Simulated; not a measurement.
B3LYP has the VWN-RPA correlation part, as in Gaussian. 

Z-matrix (Å, degrees):
```
Ge
O 1 1.7845
Ge 2 1.7760 1 116.92
O 3 1.7798 2 105.93 1 -55.38
Ge 4 1.7797 3 116.59 2 55.69
O 5 1.7761 4 105.92 3 -55.70
O 5 1.7807 6 105.60 1 -56.31
Ge 7 1.7799 5 116.47 6 55.88
O 8 1.7781 7 105.86 5 -55.81
O 8 1.7799 9 105.87 1 -55.90
H 3 1.5177 2 113.27 1 -179.68
H 5 1.5177 6 113.26 1 179.71
H 8 1.5178 9 113.08 1 -179.99
C 1 1.9254 2 112.55 3 178.09
H 14 1.0997 1 107.05 2 63.43
H 14 1.0997 15 108.05 1 -114.93
C 14 1.5015 15 112.25 16 -124.31
C 17 1.3998 14 120.62 15 -29.76
C 18 1.3925 17 120.66 14 -178.47
H 19 1.0926 18 119.68 17 -179.74
H 18 1.0932 19 119.88 20 0.68
C 19 1.3940 20 120.11 18 179.92
H 22 1.0924 19 120.22 20 0.12
C 22 1.3940 23 120.22 19 179.84
C 24 1.3925 22 120.22 23 179.96
H 24 1.0927 25 119.67 17 179.76
H 25 1.0932 24 119.89 26 -0.69
```
Charge 0, spin multiplicity 1.

### Question
Predict the LUMO, HOMO and HOMO–LUMO gap from B3LYP-D3(BJ)/def2-SVP // PBE0-D3(BJ)/def2-SVP.

### Answer

The LUMO is -0.61 eV and the HOMO is -6.77 eV. The HOMO–LUMO gap comes out as 6.15 eV.
